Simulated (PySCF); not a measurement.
C4H10N, SMILES CC[N]CC, multiplicity 2. Geometry: PBE-D3(BJ)/def2-SVP. The isomer is the one that the SMILES or the coordinates give; other isomers of the formula were not compared. Other conformers were not sampled.

Give the equilibrium geometry at PBE-D3(BJ)/def2-SVP (PySCF confirms it by a frequency run) as a Z-matrix, and its point group. (The exact figures need the calculation; the answer reports its results.)

One answer among several that fit: point group C2v.
```
N
C 1 1.4328
H 2 1.1237 1 109.92
H 2 1.1237 3 103.46 1 117.35
C 1 1.4328 2 113.68 3 56.62
H 5 1.1237 1 109.92 2 -56.62
H 5 1.1237 6 103.46 1 -117.35
C 5 1.5262 6 110.34 7 -118.03
H 8 1.1082 5 110.50 6 -63.68
H 8 1.1082 9 107.57 5 120.69
H 8 1.1084 9 108.43 10 117.06
C 2 1.5262 3 110.34 4 118.03
H 12 1.1082 2 110.50 3 63.68
H 12 1.1082 13 107.57 2 -120.69
H 12 1.1084 13 108.43 14 -117.06
```
Charge 0, spin multiplicity 2.
